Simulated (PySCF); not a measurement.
Run record for `O=C1C=C(C(F)F)C(=O)C1`: PBE0/def2-SVPD, IEF-PCM acetone, full TDDFT, 6 singlets.

Method: TDDFT PBE0/def2-SVPD, vertical, IEF-PCM acetone (non-equilibrium linear response), core orbitals frozen in the response (PySCF 2.14.0, density-fitted response routines). Geometry: GFN2-xTB. The input is one job of a driver script: a line of settings, then coordinates in Å.

Command:
```bash
OMP_NUM_THREADS=1 python probes_run.py task.json out
```

Input:
```
{"job": {"kind": "uv", "xc": "PBE0", "basis": "def2-SVPD", "solvent": "acetone", "nstates": 6, "ntriplets": 5, "tda": false}, "charge": 0, "multiplicity": 1}
O     -2.418996     1.126026     1.364442
C     -1.550416     0.583734     0.740719
C     -0.090428     0.848375     0.849500
C      0.594218     0.084337    -0.008408
C      2.081171     0.028278    -0.202304
F      2.662367    -0.658819     0.813164
F      2.623091     1.268663    -0.179490
C     -0.321322    -0.780037    -0.810437
O      0.010734    -1.529471    -1.687154
C     -1.719133    -0.500689    -0.307218
H      0.313384     1.570158     1.538721
H      2.358290    -0.460486    -1.149274
H     -2.381697    -0.182243    -1.113906
H     -2.161943    -1.398298     0.129478
```

Output:
```
coarse grid: 13344 points
cycle   1  E = -579.8145150184  dE =  1.867e+00  |g| = 1.139e+00  |ddm| = 6.362e+00
cycle   2  E = -579.0843458221  dE =  7.302e-01  |g| = 2.260e+00  |ddm| = 6.021e+00
cycle   3  E = -580.0563103306  dE = -9.720e-01  |g| = 2.234e-01  |ddm| = 4.662e+00
cycle   4  E = -580.0654685348  dE = -9.158e-03  |g| = 9.022e-02  |ddm| = 5.218e-01
cycle   5  E = -580.0668571095  dE = -1.389e-03  |g| = 2.296e-02  |ddm| = 1.397e-01
cycle   6  E = -580.0669592366  dE = -1.021e-04  |g| = 5.152e-03  |ddm| = 4.756e-02
cycle   7  E = -580.0669638253  dE = -4.589e-06  |g| = 2.181e-03  |ddm| = 1.211e-02
final grid: 134360 points
cycle   8  E = -580.1592177679  dE = -9.891e-06  |g| = 1.494e-02  |ddm| = 1.423e-01
cycle   9  E = -580.1590894645  dE =  1.283e-04  |g| = 2.976e-02  |ddm| = 6.750e-02
cycle  10  E = -580.1592618562  dE = -1.724e-04  |g| = 1.461e-03  |ddm| = 4.548e-02
cycle  11  E = -580.1592622729  dE = -4.167e-07  |g| = 3.281e-04  |ddm| = 2.650e-03
cycle  12  E = -580.1592622904  dE = -1.758e-08  |g| = 1.318e-04  |ddm| = 6.757e-04
cycle  13  E = -580.1592622942  dE = -3.762e-09  |g| = 3.491e-05  |ddm| = 2.658e-04
cycle  14  E = -580.1592622945  dE = -2.603e-10  |g| = 1.086e-05  |ddm| = 8.011e-05
converged SCF energy = -580.1592622945

Static polarisability (au): isotropic 99.318, principal 65.638 97.929 134.387

Singlet excitations
state   eV       nm        f      main configurations
  1   3.0137    411.4   0.00004   H->L 0.98
  2   3.8364    323.2   0.00006   H-1->L 0.93
  3   5.3694    230.9   0.00054   H->L+1 0.90
  4   5.5809    222.2   0.37623   H-2->L 0.94
  5   5.9912    206.9   0.00607   H-3->L 0.79, H-1->L+1 0.14
  6   6.1993    200.0   0.00144   H-1->L+1 0.70, H-3->L 0.18

Triplet excitations (Tamm-Dancoff, eV): 2.6066 3.3666 3.3919 5.1914 5.5259
```

The SCF starts on a coarse grid where the log names one; the energy can jump when the final grid takes over, and dE then counts from the start density on the new grid. H and L stand for HOMO and LUMO; the number after each pair is its weight.

Q: Give S1 in cm⁻¹ and kJ/mol.

A: 3.0137 eV × 8065.54 = 24307 cm⁻¹; × 96.485 = 290.8 kJ/mol.

Q: Give the mean polarisability as a volume in Å³, and the ratio of the largest to the smallest principal value.

A: 99.318 au × 0.148185 = 14.72 Å³; 134.387/65.638 = 2.05.

In short: SCF converged in 14 cycles with 244 basis and 882 fitting functions; HOMO -7.79 eV, LUMO -3.07 eV; lowest singlet 3.01 eV; lowest triplet 2.61 eV (Tamm–Dancoff); mean polarisability 99.3 au.

One conformer (not necessarily the lowest) at the GFN2-xTB geometry, without vibrations or thermal averaging.

Hardware: one thread, Arm Neoverse V2 (aarch64), on a shared host. Cost: 50 s of wall time, 1.0 GiB resident at most.

The values belong to the conformer `[O:1]=[C:2]1[CH:3]=[C:4]([CH:5]([F:6])[F:7])[C:8](=[O:9])[CH2:10]1`: C3–C4–C5–F6 76°.
